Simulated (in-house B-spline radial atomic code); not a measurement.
Ionisation energies along the 76-electron series, configuration [Xe] 4f14 5d8, as differences of self-consistent energies. Dirac energy differences include first-order Breit, QED and recoil terms. NIST's values go from ground level to ground level; the uncertainty of those that are theory runs from under 0.1 % in few-electron ions to several per cent in heavy many-electron ones. Computed with a radial B-spline atomic code at the basis-set limit: Dirac-Hartree-Fock, average of the configuration, finite nuclei.

```csv
ion,configuration after,ionisation energy (eV),IE/(q+1)² (eV),Breit and QED recoil part (eV),tabulated value (eV),tabulated kind,computed minus tabulated (eV)
Pt2+,[Xe] 4f14 5d7,30.5,3.3838,0.01185,29,tabulated theory,1.5
Au3+,[Xe] 4f14 5d7,?,?,?,?,tabulated theory,?
Hg4+,[Xe] 4f14 5d7,63.5,2.5389,0.0073423,61.2,measured,2.3
Tl5+,[Xe] 4f14 5d7,82.4,2.2892,0.0026315,80,tabulated theory,2.4
Pb6+,[Xe] 4f14 5d7,102.8,2.0985,-0.0035226,100.1,tabulated theory,2.7
Bi7+,[Xe] 4f14 5d7,124.7,1.9478,-0.011046,122,tabulated theory,2.7
Po8+,[Xe] 4f14 5d7,147.9,1.8255,-0.0199,146.1,tabulated theory,1.8
At9+,[Xe] 4f14 5d7,172.4,1.724,-0.030096,169,tabulated theory,3.4
Rn10+,[Xe] 4f14 5d7,198.2,1.6384,-0.041594,195,tabulated theory,3.2
Fr11+,[Xe] 4f14 5d7,225.4,1.565,-0.054432,222.1,tabulated theory,3.3
Ra12+,[Xe] 4f14 5d7,253.7,1.5015,-0.06862,250,tabulated theory,3.7
Ac13+,[Xe] 4f14 5d7,283.4,1.4458,-0.084176,279,tabulated theory,4.4
Th14+,[Xe] 4f14 5d7,314.2,1.3967,-0.10114,310,tabulated theory,4.2
Pa15+,[Xe] 4f14 5d7,?,?,?,?,tabulated theory,?
U16+,[Xe] 4f14 5d7,379.6,1.3136,-0.13935,375,tabulated theory,4.6
Np17+,[Xe] 4f14 5d7,?,?,?,?,tabulated theory,?
Pu18+,[Xe] 4f14 5d7,449.9,1.2462,-0.18348,444,tabulated theory,5.9
Am19+,[Xe] 4f14 5d7,486.8,1.2169,-0.20786,481,tabulated theory,5.8
Cm20+,[Xe] 4f14 5d7,524.9,1.1901,-0.23379,518,tabulated theory,6.9
Bk21+,[Xe] 4f14 5d7,564.1,1.1656,-0.26136,557,tabulated theory,7.1
Cf22+,[Xe] 4f14 5d7,604.6,1.1429,-0.29058,597,tabulated theory,7.6
```

(1) Fill in the row of Au3+.

(2) Fill in the row of Pa15+.

(3) Fill in the row of Np17+.

Where a p, d or f electron is removed, the computed value is a mean over both j, so part of the spin-orbit splitting enters the gap to the tabulated one, beside averaging over terms, missing correlation and the tabulated value's own uncertainty.

## Answers

(1) ionisation energy (eV): 46.1; IE/(q+1)² (eV): 2.8818; Breit and QED recoil part (eV): 0.010487; tabulated value (eV): 45; computed minus tabulated (eV): 1.1.

(2) ionisation energy (eV): 346.3; IE/(q+1)² (eV): 1.3529; Breit and QED recoil part (eV): -0.11951; tabulated value (eV): 342; computed minus tabulated (eV): 4.3.

(3) ionisation energy (eV): 414.2; IE/(q+1)² (eV): 1.2782; Breit and QED recoil part (eV): -0.16064; tabulated value (eV): 408; computed minus tabulated (eV): 6.2.

Time and hardware: 42 timed runs behind this needed 0.88 to 4 s of wall time each (median 1.5 s), on one thread (processor not recorded).
